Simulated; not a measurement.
Species: Ds. Configuration: [Rn] 5f14 6d9 7d1 (a chosen configuration; the ground configuration is not known). Method: scalar-relativistic Kohn-Sham, PBE, spin-polarised, spherical densities, point nucleus; open shells are filled with parallel spins first (spin-orbit coupling, left out, can overturn this in heavy ions); computed with a radial shooting solver on a logarithmic mesh with Libxc functionals. Some entries of the table are withheld. Estimate them.

orbital  occ.  eigenvalue (hartree)  <1/r> (bohr^-1)
1s down     1             -6770.658            182.8
1s up       1             -6770.658            182.8
2s up       1             -1366.371            42.98
2s down     1             -1366.369            42.98
2p up       3             -1032.161            30.60
2p down     3             -1032.160            30.60
3s up       1             -364.0285            15.30
3s down     1             -364.0281            15.30
3p up       3             -274.8222            11.96
3p down     3             -274.8218            11.96
3d up       5             -220.1098            10.80
3d down     5             -220.1091            10.80
4s up       1             -102.8036            6.672
4s down     1             -102.8027            6.672
4p up       3             -74.00123            5.423
4p down     3             -74.00043            5.423
4d up       5             -53.17103            4.857
4d down     5             -53.17007            4.857
4f up       7             -33.53285            4.502
4f down     7             -33.53191            4.502
5s up       1             -26.12500            3.143
5s down     1             -26.12277            3.143
5p up       3             -16.62954            2.566
5p down     3             -16.62762            2.566
5d up       5              -9.12394            2.186
5d down     5              -9.12212            2.186
6s up       1              -4.59387              (1)
6s down     1              -4.58569              (2)
5f up       7              -2.24737              (3)
5f down     7              -2.24359              (4)
6p up       3              -2.14662            1.065
6p down     3              -2.13048            1.067
6d up       5              -0.41414           0.6917
6d down     4              -0.39324           0.6903
7d up       1              -0.02955           0.1141

Answer. 
(1) 6s up <1/r> (bohr^-1): 1.404
(2) 6s down <1/r> (bohr^-1): 1.406
(3) 5f up <1/r> (bohr^-1): 1.728
(4) 5f down <1/r> (bohr^-1): 1.730

Cost: the run behind this took 0.55 s on one thread (processor not recorded).
